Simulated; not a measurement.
Geometry (Å), basis cc-pVQZ:
```xyz
6

C      1.18898     0.04873    -0.06046
C     -0.12541    -0.16597     0.29833
O     -1.20025     0.14351    -0.28877
H      1.44701     0.56072    -0.98376
H      1.99180    -0.29558     0.58346
H     -0.21821    -0.70977     1.28326
```

Output of a run of the program:

```
Functional definition: HF
integrals: 0.20 GiB planned
281 factors; integrals over basis functions are off by at most 4.2e0 eV
mean field: 0.50 GiB planned
mean field evaluation 1: about -4144.5531 eV, gradient 2.5e1 eV
mean field evaluation 2: about -4145.9187 eV, gradient 1.2e1 eV
mean field evaluation 4: about -4146.2220 eV, gradient 8.8e-1 eV
mean field evaluation 8: about -4146.2246 eV, gradient 2.3e-6 eV
mean field -4146.22460638 eV, -152.3709438724 hartree, gradient 2.3e-6 eV, S^2 0.000000; 0 other end points of the search recorded, 0 dependent functions left out
3 core orbitals not correlated
561 factors; their error is unknown
reference -4146.22460638 eV, -152.3709438724 hartree; 9, 9 occupied and 243, 243 virtual orbitals, 561 factors
second order -16.95815619 eV of doubles, -0.00000000 eV of singles
Total energy: -4163.18276257 eV, -152.9941446176 hartree
```

Problem. Write an input that produces this run.

Solution. One answer among several that fit: 
Input:
```yaml
crystal:
  periodic: [false, false, false]
  atoms:
    - {symbol: C, position_ang: [1.18898224, 0.04873482, -0.06045649]}
    - {symbol: C, position_ang: [-0.12541174, -0.16597416, 0.29832652]}
    - {symbol: O, position_ang: [-1.20025295, 0.14350768, -0.28877278]}
    - {symbol: H, position_ang: [1.44701343, 0.56072454, -0.98375574]}
    - {symbol: H, position_ang: [1.99179655, -0.29557750, 0.58346003]}
    - {symbol: H, position_ang: [-0.21820940, -0.70977238, 1.28325774]}
basis:
  gaussian:
    orbitals: cc-pVQZ
    fitting: {mean_field: def2-universal-jkfit, correlation: cc-pVQZ-RIFIT.json}
total_charge: -1
magnetization: {spin_polarized: false}
correlation: {method: mp2, electrons: outside_noble_gas}
```
A basis named .json is the Basis Set Exchange file of that set.
